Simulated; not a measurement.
Reactions of CH₈AlBOSi (`CO[SiH2][BH][AlH2]`).

Gas-phase electronic energies from the program, PBE0-D4/def2-TZVP geometries. CCSD(T)/CBS is the MP2 limit (def2-TZVPP, def2-QZVPP) plus CCSD(T) − MP2 in def2-TZVPP, frozen cores. This one scheme is used for every species. Functionals use def2-TZVPP. B3LYP here is the variant with VWN-RPA as its local correlation; programs differ in this. One conformer a species, not always the lowest. Close contacts that the SMILES don't draw, and that count in the energies: Al···F 1.99 Å in `[F][Al]([F])[S][AlH2]`.

```csv
reaction,MP2/CBS(def2) (kJ/mol),B3LYP-D4 (kJ/mol),CCSD(T)/CBS(def2) (kJ/mol)
`CO[SiH2][BH][AlH2]` + ethanol → `CCO[SiH2]OC` + `[BH2][AlH2]`,-131,-123,-123
`CO[SiH2][BH][AlH2]` + `[F][Al]([F])[SH]` → `[F][Al]([F])[S][AlH2]` + `B[SiH2]OC`,-177,-154,-164
`CO[SiH2][BH][AlH2]` + tert-butanol → `CC(C)(C)[O][AlH2]` + `B[SiH2]OC`,-164,-157,-153
`CO[SiH2][BH][AlH2]` + `N[SiH2]O[SiH3]` → `[AlH2][NH][SiH2]O[SiH3]` + `B[SiH2]OC`,-133,-123,-123
`CO[SiH2][BH][AlH2]` + NH₃ → `CO[SiH2]N` + `[BH2][AlH2]`,-81,-73,-73
`CO[SiH2][BH][AlH2]` + `F[SiH](F)S` → `CO[SiH2]S[SiH](F)F` + `[BH2][AlH2]`,-94,-81,-83
`CO[SiH2][BH][AlH2]` + `O[SiH](O)O` → `CO[SiH2]O[SiH](O)O` + `[BH2][AlH2]`,-148,-142,-142
`CO[SiH2][BH][AlH2]` + `CC(O)O` → `CC(O)[O][AlH2]` + `B[SiH2]OC`,-161,-153,-150
```

Largest T1 diagnostic: 0.013, for `CO[SiH2][BH][AlH2]`.

Wall-clock times of runs on species here: PBE0-D4/def2-TZVP vibrational analysis (13 runs), 7.5 s to 3.6 min each. They ran on 2 to 4 threads of various AMD EPYC, Arm Neoverse and Intel Xeon processors (where recorded), plus one NVIDIA H100 GPU for one of the runs. Some shared hosts and GPUs; development build.
